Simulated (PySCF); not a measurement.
Species: dichloromethylborane, CH3BCl2.
Geometry (PBE0-D3(BJ)/def2-SVP, Å), atoms numbered from 1 in this order:
```xyz
7
CH3BCl2 angstrom
C     -0.733   -0.193   -0.022
B      0.780    0.173   -0.016
Cl     2.031   -1.055    0.001
Cl     1.293    1.853    0.000
H     -1.174    0.111    0.944
H     -0.921   -1.264   -0.168
H     -1.269    0.385   -0.793
```

The closed-shell ground state was solved at several levels (PySCF, density fitting, gas phase, non-relativistic).

| level | basis functions | total energy (Eh) | HOMO (eV) | LUMO (eV) | gap (eV) | dipole (D) |
| --- | --- | --- | --- | --- | --- | --- |
| PBE0/pcSseg-1 | 97 | -984.8210 | -9.04 | -1.29 | 7.75 | 1.60 |
| B3LYP/def2-TZVP | 154 | -985.3411 | -8.66 | -1.42 | 7.24 | 1.40 |
| B3LYP/6-31G* | 70 | -985.2449 | -8.56 | -1.27 | 7.29 | 1.60 |
| wB97X-D/pcSseg-2 | 200 | -985.3030 | -10.88 | 0.58 | 11.46 | 1.56 |
| wB97X-D/def2-SVPD | 118 | -984.9139 | -10.91 | 0.51 | 11.42 | 1.55 |
| B3LYP/cc-pVTZ | 170 | -985.3539 | -8.66 | -1.41 | 7.25 | 1.42 |

Q: What might B3LYP/aug-cc-pVTZ-J (288 basis functions) give for the same quantities?

A: Total energy -985.3668 Eh, HOMO -8.70 eV, LUMO -1.54 eV, gap 7.16 eV, dipole 1.42 D.

Q: Over all these levels, which gives the widest orbital gap and which the narrowest?

A: wB97X-D/pcSseg-2 (range-separated hybrid) has the widest, 11.46 eV, and B3LYP/aug-cc-pVTZ-J (global hybrid, 20 % exact exchange) the narrowest, 7.16 eV. Functional and basis both differ between the two, so the spread mixes both effects.

Q: How much does the basis alone move the frontier levels among the 4 B3LYP rows (the withheld one included)?

A: The HOMO by 0.14 eV and the LUMO by 0.27 eV. By rising basis size (HOMO, LUMO in eV): 6-31G* -8.56, -1.27; def2-TZVP -8.66, -1.42; cc-pVTZ -8.66, -1.41; aug-cc-pVTZ-J -8.70, -1.54.

Q: How far do the dipole and the HOMO energy spread over the levels?

A: The dipole runs from 1.40 to 1.60 D (mean 1.51 D) and the HOMO from -10.91 to -8.56 eV.

wB97X-D is run here without its empirical dispersion term; that term would change no orbital, density or response property at a fixed geometry.

Wall times with 7 atoms in the input: PBE0/pcSseg-1 NMR shielding, 4.1 s; B3LYP/6-31G* indirect spin-spin coupling, 4.3 s; wB97X-D/pcSseg-2 NMR shielding, 12 s; B3LYP/cc-pVTZ indirect spin-spin coupling, 13 s; B3LYP/def2-TZVP indirect spin-spin coupling, 14 s; TDDFT wB97X-D/def2-SVPD, 22 s; B3LYP/aug-cc-pVTZ-J indirect spin-spin coupling, 36 s. They ran on one thread of Arm Neoverse V1 (where recorded). This isn't a like-for-like benchmark. Some hosts were shared with other jobs, which can slow a run.
